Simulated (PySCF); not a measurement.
## Correlation energy of Pr (praseodymium, neutral)

[Xe] 4f3 6s1 6p1, one real determinant (an excited configuration). Computed with PySCF 2.14 in x2c-SVPall (7s6p6d3f1g, 85 functions), with scalar relativity by spin-free X2C-1e. Frozen: [Kr] 4d10; 13 electrons correlated.

| level | correlation energy (mhartree) |
| --- | --- |
| CCSD | -259.48 |
| (T) | -12.52 |
| CCSD(T) | -272.00 |

Diagnostics: T1 = 0.020, D1 = 0.0850, largest double amplitude 0.173.

The real determinant used has ⟨L²⟩ near 36 against 56 for a pure K term, so it mixes terms. Spin-orbit coupling, absent here, splits the open shell strongly. A double-excitation amplitude exceeds 0.15, a sign of near-degeneracy.

Cost of the coupled-cluster step: roughly 70 core-seconds, for 13 correlated electrons.

The basis was made for the ground configuration and has no added diffuse functions, which can raise the energy of the promoted electron.

The reference is one real determinant that mixes LS terms of this configuration.
